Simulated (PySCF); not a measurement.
Several orderings of computed values.

Each SMILES stands for a single optimised conformer of the isolated species, non-relativistic unless stated. Electronic properties by PySCF.

The conformers computed, where there is a choice (atom-mapped SMILES and torsion angles):
- `[CH3:1][P:2]([CH3:3])[CH2:4][CH2:5][PH-:6]`: C1–P2–C4–C5 -107°, P2–C4–C5–P6 34°, H–P6–C5–C4 72°
- `[CH3:1][CH2:2][SiH2:3][C@@H:4]([CH3:5])[CH2:6][S@@:7]([CH3:8])=[O:9]`: C1–C2–Si3–C4 57°, C2–Si3–C4–C5 55°, Si3–C4–C6–S7 171°, C4–C6–S7–C8 -166°
- `[CH:1]#[C:2][C@@H:3]([C:4]#[N:5])[S@:6](=[O:7])[O-:8]`: C2–C3–S6–O7 173°
- `[CH3:1][CH2:2][S@@:3](=[O:4])[CH2:5][CH2:6][C@H:7]([CH3:8])[SiH3:9]`: C1–C2–S3–O4 59°, C2–S3–C5–C6 165°, S3–C5–C6–C7 58°, C5–C6–C7–C8 -176°
- `[CH2:1]=[N:2][SiH2:3][CH2:4][C:5](=[CH2:6])[C:7]([F:8])([F:9])[F:10]`: C1–N2–Si3–C4 -117°, N2–Si3–C4–C5 49°, Si3–C4–C5–C6 -108°, C4–C5–C7–F8 -88°
- `[CH3:1]/[C:2]([C:3]#[N:4])=[C:5](\[F:6])[CH2:7][C:8]([F:9])([F:10])[F:11]`: C2–C5–C7–C8 -95°, C5–C7–C8–F9 -64°
- `[CH3:1][C:2]#[C:3][SiH2:4][NH:5][CH2:6][C:7]([F:8])([F:9])[F:10]`: C3–Si4–N5–C6 73°, Si4–N5–C6–C7 -80°, N5–C6–C7–F8 -163°
- `[N:1]#[C:2]/[CH:3]=[CH:4]\[CH2:5][SiH2:6]/[CH:7]=[CH:8]/[SiH3:9]`: C3–C4–C5–Si6 -100°, C4–C5–Si6–C7 58°, C5–Si6–C7–C8 55°
- `[CH2:1]=[CH:2]/[N:3]=[CH:4]\[C@@H:5]([SiH3:6])[C:7]([F:8])([F:9])[F:10]`: C1–C2–N3–C4 -63°, N3–C4–C5–Si6 109°, C4–C5–C7–F8 175°
- `[SiH3:1][N:2]([SiH3:3])[c:4]1[cH:5][cH:6][cH:7][cH:8][cH:9]1`: Si1–N2–C4–C5 -35°
- `[CH3:1][C@@H:2]([CH2:3][CH2:4][CH2:5][SiH3:6])[S@@:7]([CH3:8])=[O:9]`: C1–C2–C3–C4 55°, C2–C3–C4–C5 174°, C3–C4–C5–Si6 179°, C1–C2–S7–C8 76°

The conformers of `CC(C)(C)CCS[SiH2]O` aren't listed.

Task: Rank by smallest rotational constant, highest first (GFN2-xTB).
A. `C=N[SiH2]CC(=C)C(F)(F)F`
B. `CP(C)CC[PH-]`
C. `C#C[C@@H](C#N)[S@](=O)[O-]`
D. `CC[S@@](=O)CC[C@H](C)[SiH3]`
E. `CC[SiH2][C@@H](C)C[S@@](C)=O`

Result: B (1.289 GHz), C (0.997 GHz), A (0.787 GHz), D (0.528 GHz), E (0.466 GHz).

Task: Rank by HOMO energy, lowest first (PBE0/pcSseg-1 at GFN2-xTB geometries).
A. `C/C(C#N)=C(\F)CC(F)(F)F`
B. `C#CC(=C)C#Cc1ccncc1`
C. `CC#C[SiH2]NCC(F)(F)F`
D. `CC[S@@](=O)CC[C@H](C)[SiH3]`
E. `N#C/C=C\C[SiH2]/C=C/[SiH3]`
F. `CC[SiH2][C@@H](C)C[S@@](C)=O`
G. `CC(C)(C)CCS[SiH2]O`

Result: A (-8.08 eV), E (-7.57 eV), C (-7.31 eV), B (-6.97 eV), G (-6.82 eV), D (-6.60 eV), F (-6.48 eV).

Task: Rank by dipole moment, lowest first (PBE0/pcSseg-1 at GFN2-xTB geometries).
A. `FC([C@H]([SiH3])/C=N\C=C)(F)F`
B. `[SiH3]N([SiH3])c1ccccc1`
C. `C=N[SiH2]CC(=C)C(F)(F)F`
D. `CC[SiH2][C@@H](C)C[S@@](C)=O`
E. `N#Cc1ccc2ccccc2c1`

Result: B (0.22 D), C (1.47 D), A (2.04 D), D (3.02 D), E (5.13 D).

Task: Give the two extremes of that set in atomic units.

Result: `[SiH3]N([SiH3])c1ccccc1`: 0.09 au; `N#Cc1ccc2ccccc2c1`: 2.02 au.

Task: Rank by HOMO–LUMO gap, lowest first (PBE0/pcSseg-1 at GFN2-xTB geometries).
A. `C(C)(C)(CCS[SiH2]O)C`
B. `C=C/N=C\[C@@H]([SiH3])C(F)(F)F`
C. `C[C@@H](CCC[SiH3])[S@@](C)=O`
D. `CC[SiH2][C@@H](C)C[S@@](C)=O`
E. `C#CC(=C)C#Cc1ccncc1`
F. `N#C/C=C\C[SiH2]/C=C/[SiH3]`
G. `[SiH3]N([SiH3])c1ccccc1`
H. `C/C(C#N)=C(\F)CC(F)(F)F`

Result: E (4.80 eV), B (5.72 eV), G (6.05 eV), F (6.19 eV), H (6.51 eV), A (6.77 eV), D (7.23 eV), C (7.35 eV).

Cost: 14 timed runs behind this (PBE0/pcSseg-1 NMR shielding; inputs of 10 to 25 atoms) took 21 s to 2.1 min of wall time each (median 50 s), on one thread of various Arm Neoverse and Intel Xeon processors (where recorded). Some hosts were shared with other jobs, which can slow a run.
